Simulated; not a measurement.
Values are calculated unless marked as measured or tabulated.
Question: Bh I, configuration [Rn] 5f14 6d5 7s2. Code: a radial shooting solver on a logarithmic mesh with Libxc functionals. Model: non-relativistic Kohn-Sham, LDA (Slater exchange, Perdew-Wang correlation), spin-polarised, spherical densities, point nucleus; open shells are filled with parallel spins first (spin-orbit coupling, left out, can overturn this in heavy ions); relativity is left out, which matters for an element this heavy. Some entries of the table are withheld. Estimate them.

orbital  occ.  eigenvalue (eV)  r(max) (bohr)
1s up       1        -137399.8       0.009383
1s down     1        -137399.8       0.009383
2s up       1        -24576.24        0.05056
2s down     1        -24576.10        0.05056
2p up       3        -23902.81        0.03904
2p down     3        -23902.69        0.03904
3s up       1        -6511.001         0.1354
3s down     1        -6510.933         0.1354
3p up       3        -6169.089         0.1264
3p down     3        -6169.025         0.1264
3d up       5        -5527.904        0.09785
3d down     5        -5527.812        0.09785
4s up       1        -1779.948         0.2897
4s down     1        -1779.843         0.2897
4p up       3        -1613.510         0.2852
4p down     3        -1613.400         0.2852
4d up       5        -1300.309         0.2710
4d down     5        -1300.185         0.2710
4f up       7        -859.5318         0.2232
4f down     7        -859.4165         0.2232
5s up       1        -410.4325         0.5723
5s down     1        -410.2086         0.5723
5p up       3        -339.5436         0.5827
5p down     3        -339.3137         0.5827
5d up       5        -211.6046         0.6061
5d down     5        -211.3380         0.6061
6s up       1         -61.0652          1.192
6s down     1         -59.1249          1.186
5f up       7         -52.4552         0.6647
5f down     7         -51.9397         0.6643
6p up       3         -39.6873          1.283
6p down     3         -37.4780          1.275
6d up       5          -8.4580          1.615
6d down     0          -6.0470          1.606
7s up       1          -5.0937            (1)
7s down     1          -4.0662            (2)

Answer: 
(1) 7s up r(max) (bohr): 3.057
(2) 7s down r(max) (bohr): 3.246

Timing: the run behind this took 0.39 s of wall time on one thread (processor not recorded).
